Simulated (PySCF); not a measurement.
A series of related molecules.

All values: B3LYP/def2-SVPD (PySCF) at PBE0-D3(BJ)/def2-SVP geometries, gas phase, one conformer each. Core orbitals are frozen in the response; Δα² is half the sum of the squared differences of the principal polarisabilities. The calculation is non-relativistic, for germanium too.

Task: Rank by HOMO energy, lowest first.
A. `C[N+](C)(C)[AlH2-][CH2][SiH3]`
B. `C[N+](C)(C)[AlH2-][O][GeH3]`
C. `C[N+]([AlH2-][CH2]N)(C)C`
D. `CO[CH2][AlH2-][N+](C)(C)C`

Result: A (-7.00 eV), B (-6.83 eV), D (-6.65 eV), C (-6.07 eV).

Task: Rank by dipole moment, lowest first.
A. `[CH3:1][O:2][AlH2-:3][N+:4]([CH3:5])([CH3:6])[CH3:7]` with C1–O2–Al3–N4 158°
B. `[CH3:1][N+:2]([CH3:3])([CH3:4])[AlH2-:5][CH2:6][NH2:7]` with N2–Al5–C6–N7 50°, Al5–C6–N7–H 62° and 178°
C. `[CH3:1][N+:2]([CH3:3])([CH3:4])[AlH2-:5][O:6][SiH3:7]` with N2–Al5–O6–Si7 173°
D. `[CH3:1][N+:2]([CH3:3])([CH3:4])[AlH2-:5][CH2:6][SiH3:7]` with N2–Al5–C6–Si7 53°
E. `[CH3:1][O:2][CH2:3][AlH2-:4][N+:5]([CH3:6])([CH3:7])[CH3:8]` with C1–O2–C3–Al4 180°, O2–C3–Al4–N5 180°

Result: B (3.75 D), A (4.29 D), D (4.60 D), C (5.20 D), E (5.66 D).

Task: Rank by HOMO–LUMO gap, highest first.
A. `C[N+](C)(C)[AlH2-][O]C`
B. `C[N+](C)(C)[AlH2-][O][GeH3]`
C. `C[N+](C)(C)[AlH2-][CH2][SiH3]`
D. `C[N+](C)(C)[AlH2-][CH2]N`

Result: C (6.94 eV), B (6.80 eV), A (6.60 eV), D (6.17 eV).

All values together:

```
                       SMILES      formula  μ (D)  HOMO (eV)  LUMO (eV)  α (Å³)  Δα (Å³)  electrons  α per electron (Å³)  ΔSCF removal energy (eV)
  C[N+](C)(C)[AlH2-][O][GeH3]  C3H14AlGeNO   4.54      -6.83      -0.03   16.28     2.58         92                0.177                      8.86
  C[N+](C)(C)[AlH2-][O][SiH3]  C3H14AlNOSi   5.20      -7.04      -0.10   15.61     2.13         74                0.211                      9.08
   C[N+](C)(C)[AlH2-][CH](F)F   C4H12AlF2N   4.55      -6.97      -0.10   13.28     1.10         74                0.179                      9.31
       C[O][AlH2-][N+](C)(C)C    C4H14AlNO   4.29      -6.55       0.05   13.81     1.98         66                0.209                      8.67
C[N+](C)(C)[AlH2-][CH2][SiH3]   C4H16AlNSi   4.60      -7.00      -0.06   17.45     3.48         74                0.236                      8.98
     C[N+](C)(C)[AlH2-][CH2]N    C4H15AlN2   3.75      -6.07       0.11   14.75     1.82         66                0.224                      8.27
    CO[CH2][AlH2-][N+](C)(C)C    C5H16AlNO   5.66      -6.65      -0.09   16.11     3.60         74                0.218                      8.76
```

Conformers: `[CH3:1][N+:2]([CH3:3])([CH3:4])[AlH2-:5][O:6][GeH3:7]` with N2–Al5–O6–Ge7 -179°; `[CH3:1][N+:2]([CH3:3])([CH3:4])[AlH2-:5][O:6][SiH3:7]` with N2–Al5–O6–Si7 173°; `[CH3:1][N+:2]([CH3:3])([CH3:4])[AlH2-:5][CH:6]([F:7])[F:8]` with N2–Al5–C6–F7 -61°; `[CH3:1][O:2][AlH2-:3][N+:4]([CH3:5])([CH3:6])[CH3:7]` with C1–O2–Al3–N4 158°; `[CH3:1][N+:2]([CH3:3])([CH3:4])[AlH2-:5][CH2:6][SiH3:7]` with N2–Al5–C6–Si7 53°; `[CH3:1][N+:2]([CH3:3])([CH3:4])[AlH2-:5][CH2:6][NH2:7]` with N2–Al5–C6–N7 50°, Al5–C6–N7–H 62° and 178°; `[CH3:1][O:2][CH2:3][AlH2-:4][N+:5]([CH3:6])([CH3:7])[CH3:8]` with C1–O2–C3–Al4 180°, O2–C3–Al4–N5 180°.

Task: By how much does the ΔSCF value exceed −ε(HOMO) over the species that have both?

Result: By 1.98 to 2.34 eV, 2.12 eV on average, over 7 species.

Time and hardware: 7 timed runs behind this (TDDFT B3LYP/def2-SVPD; inputs of 20 to 24 atoms) took 5.4 to 14 min of wall time each (median 11 min), on one thread of Arm Neoverse N1 or Arm Neoverse V2. The hosts were shared, so the times are rough.
